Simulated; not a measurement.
All-electron atom: Bk44+ in [Kr] 4d10 4f7. All-electron calculation, scalar-relativistic Kohn-Sham, r2SCAN, spin-unpolarised, spherical densities, finite nucleus; meta-GGA in the generalised Kohn-Sham scheme; Fermi nuclear charge, rms radius 5.82 fm (estimated from 0.836 A^(1/3) + 0.57 fm). Program: a radial shooting solver on a logarithmic mesh with Libxc functionals.

Radial electron density D(r) = 4 pi r^2 rho(r):

| r (bohr) | D(r) (e/bohr) |
|---|---|
| 0.001936 | 62.04 |
| 0.002183 | 70.01 |
| 0.002461 | 78.50 |
| 0.002775 | 87.41 |
| 0.003129 | 96.55 |
| 0.003528 | 105.7 |
| 0.003977 | 114.6 |
| 0.004485 | 122.9 |
| 0.005056 | 130.2 |
| 0.005701 | 136.1 |
| 0.006428 | 140.2 |
| 0.007247 | 142.3 |
| 0.008171 | 142.3 |
| 0.009213 | 140.3 |
| 0.01039 | 136.5 |
| 0.01171 | 131.9 |
| 0.01321 | 127.5 |
| 0.01489 | 124.5 |
| 0.01679 | 124.4 |
| 0.01893 | 128.2 |
| 0.02134 | 136.5 |
| 0.02406 | 148.8 |
| 0.02713 | 163.5 |
| 0.03059 | 177.9 |
| 0.03449 | 188.8 |
| 0.03889 | 193.3 |
| 0.04384 | 190.0 |
| 0.04943 | 180.0 |
| 0.05574 | 166.9 |
| 0.06284 | 156.2 |
| 0.07085 | 152.8 |
| 0.07989 | 158.7 |
| 0.09007 | 170.8 |
| 0.1016 | 181.6 |
| 0.1145 | 182.9 |
| 0.1291 | 170.0 |
| 0.1456 | 145.8 |
| 0.1641 | 119.8 |
| 0.1851 | 102.7 |
| 0.2086 | 99.58 |
| 0.2352 | 106.4 |
| 0.2652 | 112.4 |
| 0.2991 | 107.7 |
| 0.3372 | 89.97 |
| 0.3802 | 64.21 |
| 0.4286 | 38.66 |
| 0.4833 | 19.41 |
| 0.5449 | 8.010 |
| 0.6144 | 2.674 |
| 0.6927 | 0.7082 |
| 0.781 | 0.1455 |
| 0.8806 | 0.02260 |
| 0.9929 | 0.002575 |

D(r) has 4 maxima, at r = 0.00766, 0.0392, 0.109, 0.270 bohr, and minima at 0.0159, 0.0697, 0.202 bohr, inside which lie 1.82, 10.83, 30.14 electrons.

The run behind this took 0.14 s of wall time on one thread (processor not recorded).
